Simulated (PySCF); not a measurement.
Steps of a relaxation of ReO3(CN)

ReO3(CN) (singlet). PySCF 2.14.0, RKS PBE0, Re def2-SVP with ECP60, O def2-SVP, C def2-SVP, N def2-SVP; non-relativistic Hamiltonian with scalar-relativistic core potentials where named; density fitting; no spin-orbit coupling. Origin of the start: template. Columns: position (Å) and force (eV/Å). Energies are counted from the last step; some of the 8 steps are shown. Forces carry noise of the integration grid, about 0.01 to 0.03 eV/Å.

Run from Python with OMP_NUM_THREADS=2. Where DIIS fails, smearing, a level shift and second-order steps follow.
It took 110 s on 2 threads of AMD EPYC (Zen 3), with other jobs on the host, from the converged density of the start.

```xyz
6
step 0  E = 6.544 eV
Re    0.0997   -0.0997    0.0997   -13.79   13.79  -13.79
O     0.9542    0.7548    0.9542    14.53   14.23   14.53
O    -0.7548   -0.9542    0.9542   -14.23  -14.53   14.53
O     0.9542   -0.9542   -0.7548    14.53  -14.53  -14.23
C    -1.0631    1.0631   -1.0631    -1.70    1.70   -1.70
N    -1.7386    1.7386   -1.7386     0.65   -0.65    0.65
```

```xyz
6
step 2  E = 0.051 eV
Re    0.0852   -0.0852    0.0852     0.85   -0.85    0.85
O     1.0673    0.8966    1.0673    -0.49   -0.23   -0.49
O    -0.8966   -1.0673    1.0673     0.23    0.49   -0.49
O     1.0673   -1.0673   -0.8966    -0.49    0.49    0.23
C    -1.0942    1.0942   -1.0942    -1.46    1.46   -1.46
N    -1.7771    1.7771   -1.7771     1.35   -1.35    1.35
```

```xyz
6
step 5  E = 0.000 eV
Re    0.0974   -0.0974    0.0974     0.01   -0.01    0.01
O     1.0567    0.9118    1.0567    -0.02    0.00   -0.02
O    -0.9118   -1.0567    1.0567     0.00    0.02   -0.02
O     1.0567   -1.0567   -0.9118    -0.02    0.02    0.00
C    -1.0879    1.0879   -1.0879     0.00    0.00    0.00
N    -1.7592    1.7592   -1.7592     0.03   -0.03    0.03
```

**Question.** Where does the relaxation end?

**Answer.** It converges at step 7 in C3v:
```xyz
6
step 7  E = 0
Re    0.0979   -0.0979    0.0979
O     1.0552    0.9146    1.0552
O    -0.9146   -1.0552    1.0552
O     1.0552   -1.0552   -0.9146
C    -1.0854    1.0854   -1.0854
N    -1.7564    1.7564   -1.7564
```

**Question.** How did the contacts change?

**Answer.** 
```json
{"contact": "Re1–O2 (O)", "start (Å)": "1.480", "end (Å)": "1.691"}
{"contact": "Re1–O3 (O)", "start (Å)": "1.480", "end (Å)": "1.691"}
{"contact": "Re1–O4 (O)", "start (Å)": "1.480", "end (Å)": "1.691"}
{"contact": "Re1–C5 (CN)", "start (Å)": "2.014", "end (Å)": "2.049"}
```
